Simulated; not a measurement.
The numbers below are computed, except where a source is named.
Og, configuration [Rn] 5f14 6d10 7s2 7p6 (a chosen configuration; the ground configuration is not known). Code: a radial shooting solver on a logarithmic mesh with Libxc functionals. Model: Dirac Kohn-Sham, PBE, spin-unpolarised, spherical densities, finite nucleus; Fermi nuclear charge, rms radius 6.14 fm (estimated from 0.836 A^(1/3) + 0.57 fm).

Normalised radial functions P(r) = r R(r) (large component), r in bohr:

```
   r/bohr * 7s1/2 (the largest magnitude, 0.792, reaches the edge; | marks zero)
 0.001521                             |  *
 0.002458                             |  *
 0.003973                             |  *
 0.006421                             | *
  0.01029                            *|
  0.01664                         *   |
  0.02688                         *   |
  0.04345                             |*
  0.06965                             |     *
   0.1126                           * |
   0.1819                      *      |
    0.294                             |         *
   0.4751                          *  |
   0.7617               *             |
    1.231                             |                     *
    1.989                             |                          *
    3.215                             |       *
    5.154                             |*
    8.329                             *
```

7s1/2: eigenvalue -26.988 eV, 6 radial nodes at r = 0.00879, 0.0400, 0.105, 0.227, 0.455, 0.942 bohr, <r> = 1.81 bohr, 90 % of the charge inside 2.58 bohr.

Run time: the run behind this took 0.24 s of wall time on one thread (processor not recorded).
